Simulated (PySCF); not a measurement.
NQR parameters of fac-Mo(NH3)3(CO)3, C$_{3}$H$_{9}$MoN$_{3}$O$_{3}$

Geometry:
```json
{"atom": "Mo1", "x (Å)": "-0.276", "y (Å)": "-0.300", "z (Å)": "-0.300"}
{"atom": "N2", "x (Å)": "-0.316", "y (Å)": "-0.228", "z (Å)": "2.049"}
{"atom": "H3", "x (Å)": "-1.048", "y (Å)": "-0.909", "z (Å)": "2.244"}
{"atom": "H4", "x (Å)": "-0.604", "y (Å)": "0.642", "z (Å)": "2.499"}
{"atom": "H5", "x (Å)": "0.517", "y (Å)": "-0.554", "z (Å)": "2.540"}
{"atom": "C6", "x (Å)": "-0.225", "y (Å)": "-0.342", "z (Å)": "-2.230"}
{"atom": "O7", "x (Å)": "-0.200", "y (Å)": "-0.374", "z (Å)": "-3.397"}
{"atom": "N8", "x (Å)": "2.064", "y (Å)": "-0.172", "z (Å)": "-0.124"}
{"atom": "H9", "x (Å)": "2.338", "y (Å)": "-0.897", "z (Å)": "-0.787"}
{"atom": "H10", "x (Å)": "2.492", "y (Å)": "-0.421", "z (Å)": "0.768"}
{"atom": "H11", "x (Å)": "2.513", "y (Å)": "0.688", "z (Å)": "-0.439"}
{"atom": "C12", "x (Å)": "-2.201", "y (Å)": "-0.391", "z (Å)": "-0.428"}
{"atom": "O13", "x (Å)": "-3.364", "y (Å)": "-0.453", "z (Å)": "-0.512"}
{"atom": "N14", "x (Å)": "-0.265", "y (Å)": "2.049", "z (Å)": "-0.236"}
{"atom": "H15", "x (Å)": "-0.584", "y (Å)": "2.510", "z (Å)": "0.616"}
{"atom": "H16", "x (Å)": "-0.963", "y (Å)": "2.253", "z (Å)": "-0.952"}
{"atom": "H17", "x (Å)": "0.590", "y (Å)": "2.522", "z (Å)": "-0.528"}
{"atom": "C18", "x (Å)": "-0.265", "y (Å)": "-2.232", "z (Å)": "-0.335"}
{"atom": "O19", "x (Å)": "-0.264", "y (Å)": "-3.399", "z (Å)": "-0.363"}
```

Level of theory for the field gradients with picture change: PBE0/pcSseg-1 (x2c-TZVPall-2c with s functions decontracted on Mo), two-component X2C with spin–orbit coupling (screened-nuclear two-electron part), gas phase, finite nuclei, PBE0-D3(BJ)/def2-SVP geometry (PySCF 2.14 with density-fitted X2C routines).

Quadrupole moments (barn): 95Mo -0.022, 17O -0.02558, 14N 0.02044. Density functionals give field gradients at transition metals only roughly, most of all for d10 centres.

Task: Give Vzz, the asymmetry η and eQq/h.

Result: 
```csv
nucleus,atoms,Vzz (au),η,eQq/h (MHz)
95Mo,Mo1,0.105,0.11,-0.54
17O,O7/O13/O19,0.078,0.63,-0.47
14N,N2/N8/N14,-0.754,0.11,-3.62
```

Task: What do the heavy atoms' gradients become without picture change?

Result: 
```csv
atoms,with picture change,without
Mo1,0.105,0.067
```

Vzz in au. Without picture change the untransformed operator acts on decoupled orbitals, whose amplitude near the nucleus is too large, though p and d parts of opposite sign can make the total fall.

Time and hardware: the PySCF run behind this (19 atoms in its input) took 14 min (wall time) on one thread of Arm Neoverse V1, with a peak memory of 2.1 GiB. The host was shared, so the time is rough.
